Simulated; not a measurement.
Harmonic frequencies (cm⁻¹) at PBE0-D4/def2-TZVP from the program: 221, 428, 440, 533, 564, 632, 759, 804, 864, 892, 986, 1005, 1018, 1074, 1125, 1165, 1303, 1331, 1350, 1479, 1522, 1656, 1665, 3182, 3203, 3226, 3234.

(1) Which molecule is it?
A. `N#Cc1cccs1`
B. `FC1=CCC=C1`
C. `Fc1cccnc1`
D. `Fc1ccccn1`

Answers

(1) D.

Wall times of runs on species here: PBE0-D4/def2-TZVP vibrational analysis (4 runs), 2.9 to 3.6 min each. They ran on 4 threads of AMD EPYC 7B13 or Arm Neoverse V1 (where recorded). Some shared hosts; development build.
